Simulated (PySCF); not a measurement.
F$_{2}$Sb, doublet, geometry from GFN2-xTB (the spin is typed, not shown lowest) (all electrons, no relativity); R2SCAN/3-21G (PySCF).

This input is right and runs as meant.

PySCF was given this input:
```python
from pyscf import gto, scf, dft

mol = gto.M(
    atom='''
Sb
F  1 2.006310
F  1 2.006310 2 89.655469
''',
    basis='3-21g',
    spin=1,
    verbose=3,
)

mf = dft.UKS(mol)
mf.xc = 'r2scan'
mf.kernel()
mf.analyze()
```

It converges to -6486.67203 Eh.

Edit:
```diff
 mf = dft.UKS(mol)
-mf.xc = 'r2scan'
+mf.func = 'r2scan'
 mf.kernel()
```

### Question
What happens when this is run?

### Answer
The functional was set on a name that is no attribute, so the default LDA ran. The run ends without an error, but with the wrong result: -6480.02291 Eh against -6486.67203 Eh for the correct input (6.65 Eh). Signs: functional in use LDA,VWN in place of r2scan.

Edit:
```diff
     basis='3-21g',
-    spin=1,
 )
```

### Question
What happens when this is run?

### Answer
spin was left out for an open shell. The run stops with an error: `RuntimeError: Electron number 69 and spin 0 are not consistent`.

Edit:
```diff
 mf = dft.UKS(mol)
-mf.xc = 'r2scan'
+mf.xc = 'r22scan'
 mf.kernel()
```

### Question
What happens when this is run?

### Answer
The functional is misspelt as r22scan. The run stops with an error: `KeyError: "LibXCFunctional: name 'R22SCAN' not found."`.

Edit:
```diff
 mf.xc = 'r2scan'
+mf.max_cycle = 4
 mf.kernel()
```

### Question
What does the program do after this edit?

### Answer
max_cycle is too small for the SCF. The run doesn't converge: `SCF not converged.`.
